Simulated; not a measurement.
The numbers below are computed, except where a source is named.
Species: the oxygen ion O+. Configuration: 1s1.75 2s2 2p3.25 (fractional occupations, a model configuration). Level of theory: non-relativistic Kohn-Sham, LDA (Slater exchange, Perdew-Wang correlation), spin-polarised, spherical densities, point nucleus; open shells are filled with parallel spins first (a radial shooting solver on a logarithmic mesh with Libxc functionals).

Normalised radial functions P(r) = r R(r), r in bohr:

```
   r/bohr * 2p up (the largest magnitude, 0.934, reaches the edge; | marks zero)
 0.007726 *
 0.008573 *
 0.009513 *
  0.01056 *
  0.01171 *
    0.013 *
  0.01442 *
    0.016 *
  0.01775 *
   0.0197 *
  0.02186 *
  0.02426 |*
  0.02691 |*
  0.02986 |*
  0.03287 |*
  0.03648 |*
  0.04047 |*
  0.04491 | *
  0.04983 | *
  0.05529 |  *
  0.06135 |  *
  0.06808 |   *
  0.07554 |    *
  0.08382 |    *
    0.093 |     *
   0.1032 |       *
   0.1145 |        *
   0.1271 |          *
    0.141 |            *
   0.1564 |              *
   0.1736 |                *
   0.1926 |                  *
   0.2137 |                     *
   0.2371 |                        *
   0.2631 |                            *
    0.292 |                               *
    0.324 |                                   *
   0.3595 |                                      *
   0.3989 |                                          *
   0.4426 |                                             *
   0.4911 |                                                *
   0.5449 |                                                  *
   0.6046 |                                                    *
   0.6709 |                                                      *
   0.7444 |                                                      *
    0.826 |                                                     *
   0.9093 |                                                    *
    1.009 |                                                  *
    1.119 |                                               *
    1.242 |                                           *
    1.378 |                                       *
    1.529 |                                  *
    1.697 |                             *
    1.883 |                        *
    2.089 |                   *
    2.318 |              *
    2.572 |           *
    2.854 |       *
    3.167 |     *
    3.514 |   *
      3.9 | *
    4.327 |*
```

2p up: eigenvalue -27.595 eV, 0 radial nodes, <r> = 1.05 bohr, 90 % of the charge inside 1.78 bohr.

The run behind this needed 0.09 s of wall time on one thread (processor not recorded).
